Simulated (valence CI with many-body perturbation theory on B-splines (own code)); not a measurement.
Questions on At45+

Computed by relativistic CI+MBPT: four valence electrons over a frozen Dirac-Fock core [Kr], a basis of 7 s, 7 p, 8 d, 6 f, 4 g, 1 h functions for each j, with the one-electron correlation potential Σ1 (screened to all orders), the two-electron term Σ2, the three-electron term Σ3, Breit, model QED; selected single and double excitations, second order for the rest, scaled by the run's own slope (own B-spline code, finite nucleus).

No measured spectrum was set against this ion. As an estimate, large intervals hold to a few tenths of a per cent, small ones and those within an open d or f shell to about a per cent. Excitations out of the core, of the other parity, are not computed and may begin above about 160 eV (a cautious bound); beyond it only levels of the ground parity were kept, without lifetimes.

Levels are named by their leading jj configuration (3d3/2^4 stands for four electrons in 3d with j = 3/2), which in mixed levels can hold well under half, so a name can repeat and another be missing.

Rates and lifetimes use the calculated energies. Strong lines usually hold to 10 to 20 %, long lifetimes can be off by a factor of two.

What is the ground level?

(4d3/2^4) J=0, composition 60 % 4d4 3P + 25 % 4d4 5D + 14 % 4d4 1S.

What is the ionisation energy?

2374.7 eV; NIST lists 2373 ± 4 eV (theoretical).

Name the longest-lived excited levels whose lifetime is computed, and their main decay.

(4d3/2^3 4d5/2) J=3 at 344040 cm⁻¹ lives 10.4 ms, mostly by M1 to (4d3/2^3 4d5/2) J=4; (4d3/2^2 4d5/2^2) J=6 at 631210 cm⁻¹ lives 9.51 ms, mostly by E2 to (4d3/2^3 4d5/2) J=4. The lifetime of (4d3/2^3 4d5/2) J=4 is too uncertain to give, and may be longer.

How well does LS coupling describe the low levels?

Among the lowest 20 levels the leading LS term, summed over configurations, holds 48 % on average. For single configurations the figures are 48 % in LS and 98 % in jj coupling. Terms mix most in the J = 4 level at 322510 cm⁻¹, where the leading one holds 28 %.

Run time: the run behind this took 89 s (wall time) on one thread of Intel Xeon at 2.3 GHz. The host was shared with other jobs.
